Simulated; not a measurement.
Numerical settings for the curium ion Cm2+, [Rn] 5f8. All-electron calculation, non-relativistic Kohn-Sham, PBEsol, spin-polarised, spherical densities, point nucleus; open shells are filled with parallel spins first (spin-orbit coupling, left out, can overturn this in heavy ions); relativity is left out, which matters for an element this heavy. Program: a radial shooting solver on a logarithmic mesh with Libxc functionals. The defaults (mesh step 0.008 in ln r, mesh end at 40 bohr or more with all orbitals vanishing there, Anderson mixing 0.5 over 9 steps, residual threshold near 1e-9 with the energy settled to 1e-9 hartree or 1e-11 of itself, here a cap of 76 iterations) give E = -28391.415 hartree and 5f at -20.617 eV in 15 iterations. Run on one thread of a shared host, so times are rough (Arm Neoverse N1): 0.36 s of CPU time, 0.36 s wall, 15 iterations on 2587 mesh points. Changes against that run (0 stands for a change within the tolerance of the run):

setting,iterations,converged,E (mhartree),e(5f) (meV),CPU (s)
mesh step in ln r 0.003,15,yes,0,0,0.9
mesh step in ln r 0.08,2,no,diverged,-,0.02
mesh step in ln r 0.02,15,yes,+0.00337,0,0.16
mesh end (bohr) 400,15,yes,0,0,0.36
mesh end (bohr) 20,15,yes,0,0,0.34
residual threshold 1e-16,76,no,0,0,0.95
residual threshold 0.01,8,yes,0,-15,0.24
mixing 0.01,22,yes,0,0,0.5
"linear mixing, mixing 0.8",76,no,+1.34e+04,+1.55e+04,2.6
"linear mixing, mixing 0.05",76,no,+0.0539,-248,1.5
mixing history 3,17,yes,0,0,0.38
iteration cap 3,3,no,+30.5,-1.45e+03,0.1

No run marked as converged misses the energy by more than 1 mhartree. A mesh that ends early acts as a hard wall.
